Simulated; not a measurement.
Consider the redistribution: `B[CH2][SnH3]` + `C[Se]BCl` → `ClB[CH2][SnH3]` + `B[Se]C`.

Gas-phase electronic energies from the program, PBE0-D4/def2-TZVP geometries. CCSD(T)/CBS adds triple-zeta CCSD(T) − MP2 to the extrapolated MP2 energy (def2 sets, frozen cores). DFT in def2-TZVPP. B3LYP here is the variant with VWN-RPA as its local correlation; programs differ in this. def2 core potentials past Kr. For Se, Sn outer-core shells are correlated without core-valence functions, which leaves a few kJ/mol of doubt a bond. Scalar relativity is left out up to krypton. One conformer a species, not always the lowest.

`B[CH2][SnH3]`:

Z-matrix (Å, degrees):
```
Sn
C 1 2.207
B 1 2.766 2 33.1
H 1 1.704 2 107.2 3 -120.0
H 1 1.704 2 107.1 3 120.6
H 1 1.706 2 112.6 3 0.3
H 2 1.089 1 103.4 3 -121.4
H 2 1.089 1 103.3 3 121.4
H 3 1.200 1 105.9 2 -116.5
H 3 1.200 1 106.0 2 116.5
```

`C[Se]BCl`:

```xyz
8

C    -0.821   -0.958   -0.543
Se   -0.384   -0.148    1.178
B     0.943    1.100    0.626
Cl    1.705    2.132    1.810
H    -1.877   -0.793   -0.747
H    -0.212   -0.496   -1.316
H    -0.614   -2.024   -0.488
H     1.261    1.187   -0.519
```

`ClB[CH2][SnH3]`:

```xyz
10

Cl    1.680    2.167   -0.408
B     1.362    0.451   -0.647
C    -0.039   -0.046   -0.964
Sn   -0.944   -0.411    0.990
H     2.291   -0.280   -0.475
H    -0.079   -1.021   -1.454
H    -0.713    0.668   -1.438
H    -1.269    1.085    1.735
H     0.102   -1.345    1.960
H    -2.390   -1.268    0.702
```

`B[Se]C`:

Z-matrix (Å, degrees):
```
C
Se 1 1.951
H 1 1.088 2 108.8
H 1 1.088 2 108.8 3 -119.5
H 1 1.087 2 108.9 3 120.3
B 2 1.884 1 102.6 3 -120.5
H 6 1.192 2 116.3 1 180.0
H 6 1.193 2 120.5 1 0.0
```

(1) Is it downhill or uphill in electronic energy at CCSD(T)/CBS, and by how much? (Best estimate.)

(2) What do these levels give: r2SCAN-D4, B3LYP-D4, B2PLYP, PBE, r2SCAN, HF/def2-TZVPP, SCS-MP2/def2-TZVPP, CCSD(T)/def2-TZVPP, HF/def2-QZVPP, SCS-MP2/def2-QZVPP, HF/CBS(def2), CCSD/CBS(def2)? (Estimate.)

Largest T1 diagnostic among the species: 0.013.

Results:

(1) Computed: Downhill: ΔE = -18.7 kJ/mol.

(2) Computed: r2SCAN-D4 -17.8, B3LYP-D4 -19.6, B2PLYP -19.0, PBE -16.3, r2SCAN -17.6, HF/def2-TZVPP -24.5, SCS-MP2/def2-TZVPP -18.7, CCSD(T)/def2-TZVPP -19.7, HF/def2-QZVPP -24.2, SCS-MP2/def2-QZVPP -18.2, HF/CBS(def2) -24.2, CCSD/CBS(def2) -19.5 kJ/mol.

In def2-TZVPP, CCSD(T) changes the Hartree–Fock value by +4.8 kJ/mol (the triples alone add +0.8 kJ/mol) and MP2 changes it by +6.8 kJ/mol.

Wall-clock times of runs on species here (8 to 10 atoms): PBE0-D4/def2-TZVPP single point (4 runs), 2.4 to 4 s each on 2 to 4 threads; B3LYP-D4/def2-TZVPP single point (4 runs), 3.5 to 5.5 s each on 2 to 4 threads; CCSD(T)/def2-QZVPP single point, 18 s on one NVIDIA H100 GPU, with 2 threads; MP2/def2-QZVPP single point (3 runs), 14 to 23 s each on 2 to 4 threads; CCSD(T)/def2-TZVPP single point (4 runs), 6 s to 2.5 min each on 2 to 4 threads, plus one NVIDIA H100 GPU for one of the runs; PBE0-D4/def2-TZVP vibrational analysis (3 runs), 91 s to 3.3 min each on 2 to 4 threads. The processor was Arm Neoverse V1 (where recorded). Some hosts and some GPUs were shared with other jobs. The program was a development build.
